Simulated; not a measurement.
`C[C](=N)[AlH2]` + `N[CH](F)[GeH3]` → `[AlH2][GeH3]` + `CC(=N)C(N)F`  (formal exchange of groups at the Al–C bond)

Computed with an electronic-structure code on PBE0-D4/def2-TZVP structures; ΔE is electronic, products minus reactants. CBS: MP2 limit from def2 TZ/QZ plus the TZ coupled-cluster correction, frozen cores. Functionals use def2-TZVPP. For Ge outer-core shells are correlated without core-valence functions, which leaves a few kJ/mol of doubt a bond. Scalar relativity is left out up to krypton. One conformer a species, not always the lowest.

`C[C](=N)[AlH2]`:

Cartesian coordinates in Å:
```
C 0.268 -1.235 0.793
C -0.371 -0.155 -0.025
N -1.606 -0.290 -0.328
Al 0.573 1.469 -0.668
H 1.121 -1.669 0.260
H -0.452 -2.023 1.023
H 0.668 -0.826 1.726
H -1.945 0.498 -0.886
H -0.358 2.438 -1.514
H 2.101 1.794 -0.382
```

`N[CH](F)[GeH3]`:

```xyz
10

N    -1.333   -0.613    0.374
C    -0.480    0.015   -0.546
F    -0.126   -0.823   -1.634
Ge    1.201    0.607    0.325
H    -0.911   -1.406    0.837
H    -2.224   -0.881   -0.024
H    -0.998    0.864   -0.997
H     1.726   -0.565    1.172
H     2.234    0.993   -0.741
H     0.909    1.810    1.235
```

`[AlH2][GeH3]`:

Cartesian coordinates in Å:
```
Al -0.972 -0.824 0.663
Ge 0.685 0.612 -0.490
H -1.548 -2.117 -0.056
H -1.447 -0.476 2.137
H 0.639 2.082 -0.027
H 2.118 0.113 -0.205
H 0.525 0.611 -2.023
```

`CC(=N)C(N)F`:

Cartesian coordinates in Å:
```
C 0.979 -0.963 -1.214
C 0.435 -0.498 0.096
N 0.646 -1.151 1.158
C -0.328 0.821 0.079
N -1.167 0.968 1.194
F -1.030 0.895 -1.140
H 0.166 -1.195 -1.906
H 1.594 -1.847 -1.056
H 1.575 -0.178 -1.686
H 0.213 -0.668 1.948
H 0.385 1.653 0.050
H -1.567 1.892 1.263
H -1.901 0.271 1.215
```

| level | ΔE (kJ/mol) |
| --- | --- |
| ωB97X-V | -63.5 |
| r2SCAN | -66.2 |
| HF/def2-TZVPP | -68.2 |
| SCS-MP2/def2-TZVPP | -56.2 |

(1) What does CCSD(T)/CBS give? (Best estimate.)

Largest T1 diagnostic among the species: 0.012.

## Answers

(1) Computed: -60.1 kJ/mol. The listed levels differ from it by -3.4, -6.1, -8.1, 3.9 kJ/mol.

From PBE to PBE0 (25 % exact exchange), in def2-TZVPP and without D4, ΔE moves by −7.1 kJ/mol. In def2-TZVPP, CCSD(T) changes the Hartree–Fock value by +5.5 kJ/mol (the triples alone add +1.7 kJ/mol) and MP2 changes it by +10.6 kJ/mol.

CCSD(T)/CBS has its own doubt, a few kJ/mol and more with outer-core shells, so smaller differences from it don't rank the levels.

Wall-clock times of runs on species here (7 to 13 atoms): PBE0-D4/def2-TZVPP single point (4 runs), 1.2 to 3.5 s each on 2 to 4 threads; wB97X-V/def2-TZVPP single point (4 runs), 3.5 to 11 s each on 2 to 4 threads; PBE0-D4/def2-TZVP relaxation (4 runs), 3.8 to 59 s each on 2 to 4 threads; CCSD(T)/def2-TZVPP single point (4 runs), 8 s to 6.7 min each on 2 to 4 threads; PBE0-D4/def2-TZVP vibrational analysis (2 runs), 31 s to 2.7 min each on 2 threads. They ran on Arm Neoverse V1 or Intel Xeon 6975P-C (where recorded). Some hosts were shared, so the times are rough. The program was a development build.
